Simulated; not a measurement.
Reactions of C3H7BFN (`C=CB(N)CF`).

Isolated molecules relaxed with PBE0-D4/def2-TZVP; ΔE leaves out vibrations. CCSD(T)/CBS adds triple-zeta CCSD(T) − MP2 to the extrapolated MP2 energy (def2 sets, frozen cores). This one scheme is used for every species. DFT in def2-TZVPP. For Ge outer-core shells are correlated without core-valence functions, which leaves a few kJ/mol of doubt a bond. Scalar relativity is left out up to krypton. One conformer a species, not always the lowest.

```
                                                                   reaction  CCSD(T)/CBS(def2) (kcal/mol)
                          `C=CB(N)CF` + `F[SiH3]` → `C=CB(N)[SiH2]F` + `CF`                             ?
                                     `C=CB(N)CF` + HCl → `NB(Cl)CF` + `C=C`                             ?
                `C=CB(N)CF` + `F[SiH2][SiH3]` → `NBCF` + `C=C[SiH2][SiH2]F`                          -0.5
                                `C=CB(N)CF` + SiH₄ → `C=CB(N)[SiH3]` + `CF`                           2.4
                                                  `C=CB(N)CF` → `NCB/C=C/F`                          41.4
`C=CB(N)CF` + `Cl[SiH2]S[SiH](Cl)Cl` → `NB(Cl)CF` + `C=C[SiH2]S[SiH](Cl)Cl`                           3.1
                              `C=CB(N)CF` + GeH₄ → `N[B]([GeH3])CF` + `C=C`                           2.8
                                          `C=CB(N)CF` + H₂ → `NBCF` + `C=C`                             ?
                                                    `C=CB(N)CF` → `N=CBCCF`                          43.5
                                `C=CB(N)CF` + SiH₄ → `NB([SiH3])CF` + `C=C`                           3.3
```

(1) Fill in the missing values. (Estimate.)

Largest T1 diagnostic: 0.013, for `C=CB(N)[SiH3]`.

## Answers

(1) The program gave: `C=CB(N)CF` + `F[SiH3]` → `C=CB(N)[SiH2]F` + `CF`: +3.3 kcal/mol; `C=CB(N)CF` + HCl → `NB(Cl)CF` + `C=C`: -17.2 kcal/mol; `C=CB(N)CF` + H₂ → `NBCF` + `C=C`: -5.4 kcal/mol.

Wall-clock times of runs on species here (2 to 13 atoms): PBE0-D4/def2-TZVPP single point (20 runs), 0.05 to 8.5 s each on 2 to 4 threads, plus one NVIDIA H100 GPU for 2 of the runs; CCSD(T)/def2-TZVPP single point (20 runs), 0.1 s to 18 min each on 2 to 4 threads, plus one NVIDIA H100 GPU for 2 of the runs. They ran on various AMD EPYC, Arm Neoverse and Intel Xeon processors (where recorded). Some hosts and some GPUs were shared, and the program was a development build.
